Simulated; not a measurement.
`[CH2]1[SiH2][CH2][GeH2]1`, charge 0, multiplicity 1.

Problem. Give a relaxed structure at PBE0-D4/def2-TZVP. (An estimate is asked.)

Solution. The program gave:
Z-matrix (Å, degrees):
```
Si
C 1 1.892
Ge 1 2.702 2 47.3
C 1 1.892 2 94.6 3 -0.0
H 1 1.490 2 113.4 3 -118.0
H 1 1.490 2 113.4 3 117.9
H 2 1.090 1 115.6 3 115.8
H 2 1.090 1 115.6 3 -115.8
H 3 1.540 1 125.1 2 90.0
H 3 1.540 1 125.2 2 -90.0
H 4 1.090 1 115.6 2 -115.8
H 4 1.090 1 115.6 2 115.8
```
Point group C2v.
This is one stationary point; other conformers may exist.

Wall time of a run on this molecule: PBE0-D4/def2-TZVP vibrational analysis, 3.1 min. It ran on 4 threads of Intel Xeon Platinum 8259CL. Shared host; development build.
